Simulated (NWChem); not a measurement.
# AlNH$_{4}$F$_{2}$; SMILES of its parts N.[F][AlH][F]

```xyz
8

Al    -0.2957    -0.0036     0.4464
H     -0.3426     0.3054     1.9985
F     -0.8084     1.1932    -0.6182
F     -0.6075    -1.5766    -0.0607
N      1.6651     0.0286    -0.1000
H      1.8966    -0.8812    -0.5040
H      2.3314     0.2268     0.6471
H      1.7796     0.7360    -0.8287
```
Atoms are numbered in this order, from 1.

Results from NWChem. The geometry was optimised at PBE0/def2-SVP. GIAO values for the isolated, static molecule; σ is the absolute isotropic shielding, δ = σ(reference) − σ with the isolated reference molecule computed at the same levels (19F: trichlorofluoromethane, 1H: tetramethylsilane, 15N: ammonia).

Q: What does the run give for LDA (Slater exchange, VWN5)/pcSseg-1? Quantities: σ Al1 (ppm); δ H2 (ppm); δ F3 (ppm); δ N5 (ppm); δ H6 (rotor mean) (ppm).

A: 
| Item | Result |
|---|---|
| σ Al1 (ppm) | 450.4 |
| δ H2 (ppm) | 4.23 |
| δ F3 (ppm) | -185.6 |
| δ N5 (ppm) | 43.4 |
| δ H6 (rotor mean) (ppm) | 1.72 |
